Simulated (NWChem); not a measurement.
```
              SMILES     formula  geometry optimised at
-  -----------------  ----------  ---------------------
A        C[SiH2]CC=O     C3H8OSi    PBE-D3(BJ)/def2-SVP
B       N[Si](O)(O)O     SiNH5O3          PBE0/def2-SVP
C  N[Si@@]1(Cl)C=NC1  C2H5ClN2Si    PBE-D3(BJ)/def2-SVP
D   F[SiH]1O[SiH2]O1    Si2H3O2F          PBE0/def2-SVP
```

Rank by solvation free energy in water, lowest first, as NWChem gives it at M06-2X/6-31G* with SMD on gas-phase geometries. Flexible species stand in one conformer each, which need not be the lowest.

B (-15.0 kcal/mol), C (-5.6 kcal/mol), D (-3.1 kcal/mol), A (-1.9 kcal/mol)
